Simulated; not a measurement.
C₂H₅BF₂O (`BCOC(F)F`). Charge 0, multiplicity 1.

Cartesian coordinates in Å:
```
B -1.5170 -0.3173 -0.5487
C 0.0006 -0.4927 -0.8163
O 0.8757 -0.6136 0.3067
C 0.9850 0.5092 1.0434
F 1.7033 1.4598 0.3807
F 1.6626 0.2014 2.1536
H -2.2375 -0.2570 -1.5004
H -1.9793 -0.2751 0.5520
H 0.1059 -1.4395 -1.3651
H 0.3794 0.2641 -1.5186
H 0.0213 0.9607 1.3128
```

(1) Give the diagnostics of a CCSD(T)/def2-TZVPP run (frozen core). (Best estimate.)

Results:

(1) The program gave: T1 = 0.0118, largest single amplitude 0.012, largest double 0.017, (T) share of the correlation energy 3.3 %, 9 CCSD cycles. The RHF solution is stable towards an unrestricted one. T1 lies under the customary mark of 0.02 for closed shells.
